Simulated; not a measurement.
Ac2+, configuration [Rn] 7s0.75 6d0.25 (fractional occupations, a model configuration). Calculated with a radial shooting solver on a logarithmic mesh with Libxc functionals: non-relativistic Kohn-Sham, PBEsol, spin-polarised, spherical densities, point nucleus; open shells are filled with parallel spins first (spin-orbit coupling, left out, can overturn this in heavy ions); relativity is left out, which matters for an element this heavy.

Unscreened Slater integrals over Kohn-Sham orbitals (eV). They are taken over the spin-up orbitals.

F0(7s,7s): 6.0497
F0(7s,6d): 6.9001
G2(7s,6d): 1.8308
F0(7s,6p): 7.3312
G1(7s,6p): 0.62308
F0(7s,6s): 7.4445
G0(7s,6s): 0.37452
F0(6d,6d): 8.8651
F2(6d,6d): 4.7722
F4(6d,6d): 3.2091
F0(6d,6p): 10.075
F2(6d,6p): 5.0164
G1(6d,6p): 5.7244
G3(6d,6p): 3.6031
F0(6d,6s): 10.382
G2(6d,6s): 3.7327
F0(6p,6p): 12.224
F2(6p,6p): 6.7211
F0(6p,6s): 12.876
G1(6p,6s): 8.8337
F0(6s,6s): 13.684

Derived for the open shells (J is the average intra-shell exchange parameter used in DFT+U). 6d: Racah B = F2/49 - 5 F4/441 = 0.06101 eV, C = 35 F4/441 = 0.2547 eV, C/B = 4.17, F4/F2 = 0.672, J = (F2 + F4)/14 = 0.5701 eV.

Timing: the calculation behind this needed 0.28 s (wall time) on one thread (processor not recorded).
